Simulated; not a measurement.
All-electron atom: the zinc ion Zn+ in [Ar] 3d10 4p1 (not the ground configuration).

Method: scalar-relativistic Kohn-Sham, PBE, spin-unpolarised, spherical densities, finite nucleus; Fermi nuclear charge, rms radius 3.9283 fm; computed with a radial shooting solver on a logarithmic mesh with Libxc functionals.

Energy parts (eV):
part                       energy
total                  -48855.708
kinetic                 49633.449
electron-nucleus      -117406.743
Hartree                 20856.234
exchange-correlation    -1938.648

Orbitals (lengths in bohr, moments of r in powers of bohr; r(90%) holds 90 % of the orbital's charge):
| orbital | occ. | eigenvalue (eV) | r(90%) |
|---|---|---|---|
| 1s | 2 | -9537.196 | 0.0899 |
| 2s | 2 | -1169.567 | 0.350 |
| 2p | 6 | -1015.296 | 0.324 |
| 3s | 2 | -140.7452 | 1.02 |
| 3p | 6 | -94.9334 | 1.10 |
| 3d | 10 | -21.5483 | 1.56 |
| 4s | 0 | -15.1141 | 3.56 |
| 4p | 1 | -8.6839 | 4.71 |

The highest occupied level is 4p at -8.684 eV. The configuration is held as typed, so some empty levels lie below it. The density falls to 0.001 e/bohr^3 at r = 3.99 bohr. The electron density at the nucleus is 2.532e+04 e/bohr^3 (large components only). Summed over all electrons, <r^2> = 26.65 bohr^2, which gives a Langevin (diamagnetic) susceptibility term of -21.1 x 10^-6 cm^3/mol.

Run time: the run behind this took 0.11 s (wall time) on one thread (processor not recorded).
